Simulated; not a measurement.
Reactions of AlBFH$_{5}$Si, SMILES `F[B]([AlH2])[SiH3]`.

Gas-phase electronic energies from the program, PBE0-D4/def2-TZVP geometries. CBS: MP2 limit from def2 TZ/QZ plus the TZ coupled-cluster correction, frozen cores. Double bonds are as drawn, so ΔE can hold a change between cis and trans. One conformer a species, not always the lowest.

Q: Order these by ΔE at CCSD(T)/CBS, lowest first. (An estimate is asked.)
A. `F[B]([AlH2])[SiH3]` + `N=C=CO` → `N=C=C[O][AlH2]` + `FB[SiH3]`
B. `F[B]([AlH2])[SiH3]` + `CCNC` → `CC[N](C)[AlH2]` + `FB[SiH3]`
C. `F[B]([AlH2])[SiH3]` + `C=N[SiH2]NC` → `C=N[SiH2]N[SiH3]` + `C[B](F)[AlH2]`
D. `F[B]([AlH2])[SiH3]` + `C/N=C\N` → `C/N=C/N[SiH3]` + `F[BH][AlH2]`
E. `F[B]([AlH2])[SiH3]` + `FC1BO1` → `[SiH3]C1BO1` + `F[B](F)[AlH2]`
F. `F[B]([AlH2])[SiH3]` + `C[SiH2][SiH](F)Cl` → `C[SiH2][B]([AlH2])[SiH3]` + `F[SiH](F)Cl`
G. `F[B]([AlH2])[SiH3]` + `C=C=C=N` → `C=C=C=[N][AlH2]` + `FB[SiH3]`

A: E (-61.9 kcal/mol), A (-44.2 kcal/mol), C (-41.8 kcal/mol), G (-37.2 kcal/mol), B (-32.1 kcal/mol), D (-20.8 kcal/mol), F (-12.4 kcal/mol).

Largest T1 diagnostic: 0.016, for `C=C=C=[N][AlH2]`.

Wall-clock times of runs on species here (5 to 15 atoms): PBE0-D4/def2-TZVP relaxation (20 runs), 7.5 s to 2.2 min each; PBE0-D4/def2-TZVP vibrational analysis (16 runs), 33 s to 3.5 min each. They ran on 2 to 4 threads of various Arm Neoverse and Intel Xeon processors (where recorded). Some hosts were shared, so the times are rough. The program was a development build.
